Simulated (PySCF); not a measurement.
C2H3AlCl2, singlet, geometry from GFN2-xTB (such geometries of metal compounds can be far from the true shape); PySCF with CASSCF(4,6)/6-31G.

This input is right and runs as meant.

The PySCF input:
```python
from pyscf import gto, scf, mcscf
import numpy

mol = gto.Mole()
mol.atom = '''
    Al   -0.043870   -0.118421    0.087747
    Cl   -0.520093   -1.142196    1.777237
    Cl    0.513936    1.832012    0.224260
    C    -0.118460   -1.000882   -1.680946
    C     0.191243   -0.340228   -2.794149
    H    -0.415124   -2.044776   -1.772067
    H     0.160752   -0.793137   -3.776714
    H     0.492646    0.697178   -2.766804
'''
mol.basis = '6-31g'
mol.charge = 0
mol.spin = 0
mol.verbose = 4
mol.build()

mf = scf.RHF(mol)
mf.kernel()
mc = mcscf.CASSCF(mf, 6, 4)
mc.fix_spin_(ss=0.0)
mc.kernel()
occ = numpy.linalg.eigvalsh(mc.fcisolver.make_rdm1(mc.ci, mc.ncas, mc.nelecas))[::-1]
ss = mc.fcisolver.spin_square(mc.ci, mc.ncas, mc.nelecas)[0]
print('natural occupations', occ.round(4), ' <S^2>', round(ss, 4))
```

It converges to -1238.43097 Eh.

Edit:
```diff
 mc.fix_spin_(ss=0.0)
+mc.max_cycle_macro = 1
 mc.kernel()
```

### Question
Predict the outcome of the edited job.

### Answer
max_cycle_macro is too small. The run doesn't converge: `1-step CASSCF not converged,   1 macro ( 21 JK   4 micro) steps`.

Edit:
```diff
 mf.kernel()
-mc = mcscf.CASSCF(mf, 6, 4)
+mc = mcscf.CASSCF(mf, 6, 5)
 mc.fix_spin_(ss=0.0)
```

### Question
What does the program do after this edit?

### Answer
The active electrons leave an odd number for the core. The run stops with an error: `AssertionError`.
